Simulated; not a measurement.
B2C4, relaxed as a singlet with RKS r2SCAN-D4/def2-SVP, starting from the GFN1-xTB geometry. Force threshold 0.02 eV/Å.

The restricted singlet is unstable towards broken spin symmetry in Hartree–Fock (as tested in another run); at r2SCAN-D4/def2-SVP this wasn't settled. Another isomer (singlet) lies 0.84 eV lower at PBE0-D4/def2-TZVP; other spin states weren't run for this one.

Start:

```csv
atom,x (Å),y (Å),z (Å)
B1,0.002,-3.195,0.215
B2,0.455,3.075,-0.771
C3,-0.541,-1.831,0.243
C4,0.043,0.677,0.077
C5,-0.222,-0.630,0.142
C6,0.263,1.904,0.094
```

```csv
step,energy (eV),largest force component (eV/Å),SCF passes
1,-5482.0681,1.430,33
2,-5482.1505,0.633,37
3,-5482.1744,0.204,36
4,-5482.1870,0.346,42
5,-5482.1942,0.037,35
6,-5482.1943,0.001,35
```

Force components are those of the run's own axes.

End:

| atom | x (Å) | y (Å) | z (Å) |
| --- | --- | --- | --- |
| B1 | -0.1040 | -3.3583 | 0.2404 |
| B2 | 0.4868 | 3.2575 | -0.7063 |
| C3 | -0.4242 | -1.8585 | 0.2771 |
| C4 | 0.0230 | 0.6831 | 0.0488 |
| C5 | -0.1926 | -0.6384 | 0.1577 |
| C6 | 0.2111 | 1.9147 | -0.0178 |

By distances, no bond broke or formed. The bond that changes most is B1–C3, from 1.47 to 1.53 Å (atoms count from 1).

No frequencies were taken in this run, so the end may be a saddle point.

Hardware: 4 threads of Arm Neoverse V2 on a shared host. Wall time 7 s.
